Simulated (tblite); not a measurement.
F6Ga2, singlet, at a GFN2-xTB geometry (such geometries of metal compounds can be far from the true shape); tblite with GFN1-xTB.

Input for tblite:
```
$ tblite run mol.xyz --method gfn1 --charge 0 --spin 0 --spin-polarized --json tblite.json --no-restart

# file mol.xyz
8

Ga     1.49344087    -0.01219312     0.00487667
Ga    -1.49344087     0.01219312    -0.00487667
F      0.00997629     1.22366173     0.00435718
F      2.24652535    -0.02381665     1.54492966
F      2.25665567    -0.01294933    -1.53022501
F     -0.00997629    -1.22366173    -0.00435718
F     -2.25665567     0.01294933     1.53022501
F     -2.24652535     0.02381665    -1.54492966
```

It wrote (shortened):

```
xTB calculator
 | screened Coulomb repulsion
 | Coulomb electrostatics
 |  * isotropic Klopman-Ohno-Mataga-Nishimoto electrostatics
 |  * onsite third-order electrostatics
 | DFT-D3(BJ) dispersion correction
 | Interactions (1)
 | [1] spin polarization

halogen bonding energy    0.0000000000000E+00 Eh
repulsion energy          2.5602316359039E-02 Eh
dispersion energy        -2.1414508153402E-03 Eh
interaction energy        0.0000000000000E+00 Eh
number of electrons       4.8000000000000E+01 e
integral cutoff           4.0000000000000E+01 bohr

------------------------------------------------------------
  cycle        total energy    energy error   density error
------------------------------------------------------------
      1     -33.04295009219  -3.3066411E+01   5.2006420E-01
      2     -33.74614573127  -7.0319564E-01   1.8213510E-01
      3     -33.74640372713  -2.5799586E-04   7.6914481E-02
      4     -33.73448435417   1.1919373E-02   4.6481661E-02
      5     -33.75034210027  -1.5857746E-02   8.4433694E-04
      6     -33.75033883274   3.2675374E-06   1.0458048E-03
      7     -33.75034546637  -6.6336283E-06   3.9908516E-04
      8     -33.75034657773  -1.1113637E-06   2.2926445E-05
      9     -33.75034658023  -2.4977211E-09   1.3349128E-05
------------------------------------------------------------

electronic energy        -3.3773807445770E+01 Eh
total energy             -3.3750346580227E+01 Eh

Post processing:
 | Mayer-Wiberg bond orders

[Info] JSON dump of results written to 'tblite.json'
```
